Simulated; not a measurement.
One change: `[CH3][Ge]([OH])([F])[F]` becomes `[CH3][Ge]([F])([F])[Cl]`.

PBE0-D4/def2-TZVP geometries, multiplicity 1. Each molecule was computed in one conformer, which needn't be the lowest.

Scalar relativity is left out up to krypton.

```
                                                                                  property  `[CH3][Ge]([OH])([F])[F]`
                                                       HOMO–LUMO gap (PBE/def2-TZVPP) / eV                       6.95
                                          size of the dipole moment (B3LYP/def2-TZVPP) / D                       1.98
                                                       HOMO energy (B3LYP/def2-TZVPP) / eV                      -9.45
                                                       LUMO energy (B3LYP/def2-TZVPP) / eV                      -0.35
ideal-gas entropy at 298 K and 1 bar (rigid rotor, harmonic PBE0-D4/def2-TZVP) / J/(mol·K)                        357
                                                     LUMO energy (ωB97M-V/def2-TZVPP) / eV                       1.74
```

Q: Give the same properties after the change, and the shifts. (An estimate is asked.)

A: The calculation gave: 
```json
{"property": "HOMO–LUMO gap (PBE/def2-TZVPP) / eV", "`[CH3][Ge]([F])([F])[Cl]`": "6.70", "shift": "-0.25"}
{"property": "size of the dipole moment (B3LYP/def2-TZVPP) / D", "`[CH3][Ge]([F])([F])[Cl]`": "3.30", "shift": "1.32"}
{"property": "HOMO energy (B3LYP/def2-TZVPP) / eV", "`[CH3][Ge]([F])([F])[Cl]`": "-9.35", "shift": "0.10"}
{"property": "LUMO energy (B3LYP/def2-TZVPP) / eV", "`[CH3][Ge]([F])([F])[Cl]`": "-0.77", "shift": "-0.42"}
{"property": "ideal-gas entropy at 298 K and 1 bar (rigid rotor, harmonic PBE0-D4/def2-TZVP) / J/(mol·K)", "`[CH3][Ge]([F])([F])[Cl]`": "357", "shift": "0"}
{"property": "LUMO energy (ωB97M-V/def2-TZVPP) / eV", "`[CH3][Ge]([F])([F])[Cl]`": "1.57", "shift": "-0.17"}
```

With PBE0 the HOMO rises by 0.11 eV and the LUMO falls by 0.45 eV, so the gap narrows by about 0.56 eV. PBE moves the HOMO by -0.27 eV and ωB97M-V by 0.36 eV. The zero-point energy changes by -32.3 kJ/mol with -3 modes. Dipoles are sizes alone; their direction can turn.

B3LYP here is the variant with VWN-RPA as its local correlation; programs differ in this.

Positive LUMOs are unbound, so they and the gaps depend on the basis.

Wall times of runs on species here (8 to 9 atoms): PBE0-D4/def2-TZVPP single point (2 runs), 2.6 to 7.5 s each; wB97M-V/def2-TZVPP single point (2 runs), 7.5 to 12 s each; B97M-V/def2-TZVPP single point (2 runs), 6 to 15 s each; PBE0-D4/def2-TZVP relaxation (2 runs), 28 to 44 s each; PBE0-D4/def2-TZVP vibrational analysis (2 runs), 1.7 to 2.1 min each. They ran on 4 threads (processor not recorded). The program was a development build.
